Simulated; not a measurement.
Results of a calculation; reference values are marked as such.
The copper ion Cu2+, configuration [Ne] 3s1.5 3p6 3d9 4p0.5 (fractional occupations, a model configuration). Code: a radial shooting solver on a logarithmic mesh with Libxc functionals. Model: non-relativistic Kohn-Sham, PBE, spin-polarised, spherical densities, point nucleus; open shells are filled with parallel spins first.

Normalised radial functions P(r) = r R(r), r in bohr:

```
   r/bohr * 3d up (the largest magnitude, 1.05, reaches the edge; | marks zero)
 0.001735 *
 0.001987 *
 0.002277 *
 0.002608 *
 0.002988 *
 0.003424 *
 0.003923 *
 0.004494 *
 0.005108 *
 0.005852 *
 0.006704 *
 0.007681 *
   0.0088 *
  0.01008 *
  0.01155 *
  0.01323 *
  0.01516 *
  0.01737 *
   0.0199 *
   0.0228 *
  0.02612 *
  0.02993 *
  0.03429 *
  0.03928 |*
  0.04464 |*
  0.05115 |*
   0.0586 | *
  0.06714 | *
  0.07692 |  *
  0.08812 |   *
    0.101 |     *
   0.1157 |       *
   0.1325 |          *
   0.1518 |             *
   0.1739 |                *
   0.1993 |                     *
   0.2283 |                          *
   0.2616 |                               *
   0.2997 |                                     *
   0.3433 |                                          *
   0.3902 |                                               *
   0.4471 |                                                  *
   0.5122 |                                                     *
   0.5868 |                                                      *
   0.6723 |                                                     *
   0.7703 |                                                   *
   0.8825 |                                               *
    1.011 |                                          *
    1.158 |                                    *
    1.327 |                              *
     1.52 |                        *
    1.742 |                  *
    1.996 |             *
    2.286 |         *
     2.62 |      *
    3.001 |   *
    3.411 | *
    3.908 |*
    4.477 |*
    5.129 *
    5.877 *
    6.733 *
    7.714 *
    8.837 *
```

3d up: eigenvalue -35.301 eV, 0 radial nodes, <r> = 0.879 bohr, 90 % of the charge inside 1.51 bohr.

Run time: the run behind this needed 0.13 s (wall time) on one thread (processor not recorded).
